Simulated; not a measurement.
C6H16FeN6⁺, that is trans-Fe(CN)2(en)2 with one electron fewer. The state is a doublet with charge 1. Geometry r2SCAN-D4/def2-SVP; atoms count from 1.

```xyz
29

Fe   -0.0002   -0.0009   -0.0003
C     1.3761   -0.7157    1.1635
N     2.2094   -1.1465    1.8660
C    -1.3760    0.7157   -1.1637
N    -2.2077    1.1489   -1.8665
N     1.1100    1.6364   -0.3866
C     0.5701    2.7728    0.4000
C     0.2044    2.2383    1.7669
N    -0.6912    1.0738    1.5586
H     2.0797    1.4483   -0.1098
H     1.1198    1.8790   -1.3813
H     1.2952    3.5993    0.4706
H    -0.3245    3.1417   -0.1267
H     1.0997    1.8741    2.2956
H    -0.2732    3.0125    2.3885
H    -1.6401    1.3965    1.3399
H    -0.7486    0.5240    2.4204
N    -1.1293   -1.6281    0.3694
C    -1.0982   -2.5086   -0.8249
C     0.3232   -2.5045   -1.3425
N     0.7097   -1.0857   -1.5427
H    -0.7521   -2.1227    1.1845
H    -2.0980   -1.3791    0.5897
H    -1.4395   -3.5285   -0.5863
H    -1.7855   -2.0793   -1.5713
H     1.0107   -2.9331   -0.5958
H     0.4170   -3.0860   -2.2735
H     0.3110   -0.7296   -2.4177
H     1.7281   -1.0132   -1.6241
```

Single mean-field runs in def2-TZVP are fitted with def2-universal-jkfit. The name describes the singlet; other states may take another shape.

(1) Estimate the Mulliken populations from the PBE0/def2-TZVP orbitals of the program.

(2) Where does the spin sit?

(3) And the Mayer bond orders between heavy atoms (over 0.3)?

Results:

(1) 
```tsv
atom	charge (e)	spin (α − β)	d electrons
Fe1	0.13	1.14	6.62
C2	-0.51	-0.07	–
N3	0.00	0.05	–
C4	-0.51	-0.07	–
N5	0.00	0.05	–
N6	-0.27	-0.03	–
C7	-0.20	0.00	–
C8	-0.20	0.00	–
N9	-0.27	-0.03	–
H10	0.29	0.00	–
H11	0.28	0.00	–
H12	0.18	0.00	–
H13	0.19	0.00	–
H14	0.19	0.00	–
H15	0.18	0.00	–
H16	0.29	0.00	–
H17	0.28	0.00	–
N18	-0.27	-0.03	–
C19	-0.20	0.00	–
C20	-0.20	0.00	–
N21	-0.27	-0.03	–
H22	0.29	0.00	–
H23	0.28	0.00	–
H24	0.18	0.00	–
H25	0.19	0.00	–
H26	0.19	0.00	–
H27	0.18	0.00	–
H28	0.29	0.00	–
H29	0.28	0.00	–
```
Mulliken values depend strongly on the basis.

(2) Summed by element: Fe 1.14, C -0.13, N -0.02, H 0.01, of 1 unpaired in all. Largest on single atoms: Fe1 1.14, C2 -0.07, C4 -0.07.

(3) Fe1–C2 0.74 (1.94 Å); Fe1–C4 0.74 (1.94 Å); Fe1–N6 0.61 (2.02 Å); Fe1–N9 0.61 (2.02 Å); Fe1–N18 0.61 (2.01 Å); Fe1–N21 0.61 (2.01 Å); C2–N3 2.93 (1.17 Å); C4–N5 2.93 (1.17 Å); N6–C7 0.94 (1.48 Å); C7–C8 1.02 (1.51 Å); C8–N9 0.94 (1.48 Å); N18–C19 0.95 (1.48 Å); C19–C20 1.02 (1.51 Å); C20–N21 0.95 (1.48 Å).
